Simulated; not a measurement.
The fermium ion Fm63+, 37 electrons, occupied as [Kr] 4d1.

All-electron calculation, non-relativistic Kohn-Sham, LDA (Slater exchange, Perdew-Wang correlation), spin-unpolarised, spherical densities, point nucleus; relativity is left out, which matters for an element this heavy. Program: a radial shooting solver on a logarithmic mesh with Libxc functionals.

Energy parts (eV):
| part | energy |
|---|---|
| total | -760796.99 |
| kinetic | 760693.85 |
| electron-nucleus | -1643763.05 |
| Hartree | 131285.67 |
| exchange-correlation | -9013.45 |

Orbitals (lengths in bohr, moments of r in powers of bohr):
orbital  occ.  eigenvalue (eV)  <1/r>      <r^2>
1s          2        -123155.2  99.39  0.0003053
2s          2        -24805.19  23.69   0.004643
2p          6        -24193.78  23.74   0.003400
3s          2        -9008.356  9.590    0.02663
3p          6        -8717.635  9.555    0.02410
3d         10        -8186.137  9.486    0.01798
4s          2        -4488.034  4.945    0.09687
4p          6        -4353.585  4.903    0.09392
4d          1        -4116.564  4.814    0.08571
5s          0        -2683.938  3.002     0.2615
5p          0        -2615.882  2.975     0.2601

The highest occupied level is 4d at -4116.6 eV. The electron density at the nucleus is 7.239e+05 e/bohr^3. For comparison, the ionisation energy in NIST's Atomic Spectra Database is 4245 eV (theoretical). In exact Kohn-Sham theory the highest level is minus the ionisation energy, but local and semilocal functionals leave it too shallow, through self-interaction and a potential that decays too fast; potentials with the right tail come closer. Summed over all electrons, <r^2> = 1.251 bohr^2, which gives a Langevin (diamagnetic) susceptibility term of -0.991 x 10^-6 cm^3/mol.

Beside tabulated values, note that spin-unpolarised runs miss the spin-polarisation part of the exchange energy of open shells.

Cost: the run behind this took 0.08 s (wall time) on one thread (processor not recorded).
